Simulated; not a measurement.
Two isomers of CH6BFOSSi: A = `C[Si](O)(S)BF`, B = `BO[Si](C)(F)S`.

Calculated with an electronic-structure code (gas phase, PBE0-D4/def2-TZVP geometries, no zero-point term in ΔE). CCSD(T)/CBS adds triple-zeta CCSD(T) − MP2 to the extrapolated MP2 energy (def2 sets, frozen cores). Functionals use def2-TZVPP. B3LYP here is the variant with VWN-RPA as its local correlation; programs differ in this. One conformer a species, not always the lowest.

A:

```xyz
12

C     0.6291    1.5824   -0.2384
Si   -0.2753   -0.0271    0.0121
O    -1.7681   -0.0378   -0.6848
S    -0.3833   -0.2410    2.1550
B     0.7410   -1.6687   -0.6011
F     0.0986   -2.7945   -0.8627
H     1.6369    1.5305    0.1810
H     0.1036    2.4104    0.2446
H     0.7133    1.8089   -1.3041
H    -2.4216    0.5775   -0.3467
H    -1.0167   -1.4258    2.1107
H     1.9427   -1.7149   -0.6655
```

B:

```xyz
12

B    -0.2190   -2.1609   -0.6801
O    -0.9644   -1.0630   -0.4388
Si   -0.6610    0.4435    0.1390
C     1.0590    0.6750    0.7623
F    -1.6535    0.6492    1.3659
S    -1.1940    1.7254   -1.4603
H     0.9620   -2.1517   -0.4503
H    -0.7690   -3.1277   -1.1235
H     1.1912    1.6922    1.1384
H     1.7886    0.5049   -0.0311
H     1.2645   -0.0184    1.5816
H    -0.8046    2.8315   -0.8031
```

Which isomer does CCSD(T)/CBS put lower? Give the gap. (Estimate.)

Computed: B, by 42.2 kcal/mol.

Give E(B) − E(A) in kcal/mol with CCSD(T)/def2-TZVPP, r2SCAN-D4, B3LYP-D4, ωB97M-V, CCSD/def2-TZVPP, PBE-D4, HF/def2-TZVPP. (Estimate.)

Computed: CCSD(T)/def2-TZVPP -41.8, r2SCAN-D4 -40.9, B3LYP-D4 -41.3, ωB97M-V -42.4, CCSD/def2-TZVPP -42.5, PBE-D4 -35.8, HF/def2-TZVPP -46.5. None reverses the order clearly.

Largest T1 diagnostic: 0.013.

From PBE to PBE0 (25 % exact exchange), in def2-TZVPP and without D4, E(B) − E(A) moves by −2.5 kcal/mol. In def2-TZVPP, CCSD(T) changes the Hartree–Fock value by +4.8 kcal/mol (the triples alone add +0.7 kcal/mol) and MP2 changes it by +3.4 kcal/mol.

Wall times of runs on species here (12 atoms): PBE0-D4/def2-TZVPP single point (2 runs), 1.6 to 1.7 s each; PBE-D4/def2-TZVPP single point (2 runs), 1.8 to 1.9 s each; B3LYP-D4/def2-TZVPP single point (2 runs), 2 to 2.3 s each; wB97M-V/def2-TZVPP single point (2 runs), 3 to 3.1 s each; CCSD(T)/def2-TZVPP single point (2 runs), 3.8 to 4.1 s each; PBE0-D4/def2-TZVP relaxation (2 runs), 25 to 32 s each. They ran on one NVIDIA H100 GPU, with 2 threads of AMD EPYC 7R13. The hosts and some GPUs were shared, so the times are rough. The program was a development build.
